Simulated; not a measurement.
H₈N₃Si₃, charge +1, singlet, at a GFN2-xTB geometry (a state made from the parent by changing its charge); R2SCAN/STO-3G run with an electronic-structure code.

Input for the program:
Input:
```yaml
crystal:
  periodic: [false, false, false]
  atoms:
    - {symbol: N, position_ang: [0.62299801, -1.54036233, 0.08250806]}
    - {symbol: Si, position_ang: [1.73964170, -0.32533015, -0.18897763]}
    - {symbol: N, position_ang: [1.11405294, 1.22550422, -0.16891072]}
    - {symbol: Si, position_ang: [-0.60285170, 1.73300251, 0.00928528]}
    - {symbol: N, position_ang: [-1.49639650, 0.25526403, -0.12757313]}
    - {symbol: Si, position_ang: [-1.16019011, -1.39605226, 0.27350873]}
    - {symbol: H, position_ang: [0.95028882, -2.49475643, 0.13332461]}
    - {symbol: H, position_ang: [3.13092010, -0.59443914, -0.43434845]}
    - {symbol: H, position_ang: [1.74763573, 2.00385493, -0.28412092]}
    - {symbol: H, position_ang: [-0.88752388, 2.57630217, -1.14445312]}
    - {symbol: H, position_ang: [-0.67403132, 2.35717295, 1.32784228]}
    - {symbol: H, position_ang: [-2.47003439, 0.41044644, -0.34095973]}
    - {symbol: H, position_ang: [-1.73856370, -2.26547213, -0.74299525]}
    - {symbol: H, position_ang: [-1.41567068, -1.73863140, 1.67011209]}
basis:
  gaussian:
    orbitals: STO-3G
hamiltonian:
  xc: r2scan
total_charge: 1
```

### Question
Predict the main parts of the log of this run.

### Answer

```
Functional definition: r2SCAN
610 factors; integrals over basis functions are off by at most 4.6e-5 eV
mean field evaluation 1: about -27885.6844 eV, gradient 5.5e1 eV
mean field evaluation 2: about -27865.5653 eV, gradient 9.7e1 eV
mean field evaluation 4: about -27895.2957 eV, gradient 4.0e0 eV
mean field evaluation 8: about -27895.2681 eV, gradient 2.1e-1 eV
mean field evaluation 16: about -27895.2683 eV, gradient 1.6e-5 eV
mean field -27895.26830866 eV, -1025.1322022512 hartree, gradient 1.6e-5 eV, S^2 0.000000; 0 other end points of the search recorded, 0 dependent functions left out
reference -27895.26831678 eV, -1025.1322025496 hartree; 35, 35 occupied and 15, 15 virtual orbitals, 610 factors
Total energy: -27895.26831678 eV, -1025.1322025496 hartree
```
